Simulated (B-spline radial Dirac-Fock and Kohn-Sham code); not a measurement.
# Auger decay of the M5 hole in U

System: the U atom, [Rn] 5f4 7s2 (an excited configuration).

Model: one-electron (LDA, Dirac) transition rates at Dirac-Fock energies. Program: a radial finite-basis atomic code. Kinetic energies are configuration averages from the vacuum level; the two-hole energies are estimated from single-hole states.

| transition | kinetic energy (eV) | width (meV) | share (%) |
| --- | --- | --- | --- |
| M5-N1N5 | 1328.6 | 114 | 3.2 |
| M5-N2N5 | 1493.6 | 117 | 3.3 |
| M5-N1N7 | 1688.9 | 61.5 | 1.7 |
| M5-N3N5 | 1729.6 | 168 | 4.8 |
| M5-N2N7 | 1854.8 | 37.4 | 1.1 |
| M5-N4N5 | 1991.9 | 243 | 6.9 |
| M5-N5N5 | 2035.4 | 268 | 7.6 |
| M5-N4N7 | 2353.6 | 147 | 4.1 |
| M5-N5N6 | 2385.9 | 227 | 6.4 |
| M5-N3O5 | 2386.2 | 21.1 | 0.6 |
| M5-N5N7 | 2399.1 | 368 | 10.4 |
| M5-N5O1 | 2461.7 | 24.6 | 0.7 |
| M5-N5O2 | 2528.8 | 26.5 | 0.7 |
| M5-N5O3 | 2584.5 | 39.0 | 1.1 |
| M5-N4O5 | 2652.1 | 30.8 | 0.9 |
| M5-N5O4 | 2686.2 | 44.6 | 1.3 |
| M5-N5O5 | 2695.0 | 83.3 | 2.4 |
| M5-N6N6 | 2737.3 | 20.2 | 0.6 |
| M5-N6N7 | 2747.0 | 642 | 18.1 |
| M5-N7N7 | 2758.8 | 438 | 12.4 |
| M5-N6O5 | 3046.3 | 27.0 | 0.8 |
| M5-N7O4 | 3048.6 | 25.0 | 0.7 |
| M5-N7O5 | 3057.2 | 53.3 | 1.5 |
| M5-N7O7 | 3158.9 | 17.7 | 0.5 |

The listed channels hold 92 % of the non-radiative rate. Summed by principal shells, of 3.54 eV in all: MNN 83.8 %, MNO 14.7 %, MOO 0.8 %, MNP 0.7 %.

Values without a named source are computed, but for edge energies of neutral atoms, which are taken from tables.
